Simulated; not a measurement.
Species: neutral radium. Configuration: [Xe] 4f14 5d10 6s1.5 6p6 7s2 7p0.5 (fractional occupations, a model configuration). Calculated with a radial shooting solver on a logarithmic mesh with Libxc functionals: scalar-relativistic Kohn-Sham, BLYP, spin-polarised, spherical densities, point nucleus; open shells are filled with parallel spins first (spin-orbit coupling, left out, can overturn this in heavy ions).

Unscreened Slater integrals over Kohn-Sham orbitals (hartree). They are taken over the spin-up orbitals.

integral,value
"F0(7p,7p)",0.14039
"F2(7p,7p)",0.075589
"F0(7p,7s)",0.16160
"G1(7p,7s)",0.085788
"F0(7p,6p)",0.17949
"F2(7p,6p)",0.037383
"G0(7p,6p)",0.0062343
"G2(7p,6p)",0.0085190
"F0(7p,6s)",0.18208
"G1(7p,6s)",0.011127
"F0(7s,7s)",0.20271
"F0(7s,6p)",0.24940
"G1(7s,6p)",0.024452
"F0(7s,6s)",0.25516
"G0(7s,6s)",0.010122
"F0(6p,6p)",0.43838
"F2(6p,6p)",0.23911
"F0(6p,6s)",0.48008
"G1(6p,6s)",0.29917
"F0(6s,6s)",0.54239

Derived for the open shells (J is the average intra-shell exchange parameter used in DFT+U). 7p: J = F2/5 = 0.01512 hartree.

Cost: the run behind this took 0.54 s on one thread (processor not recorded).
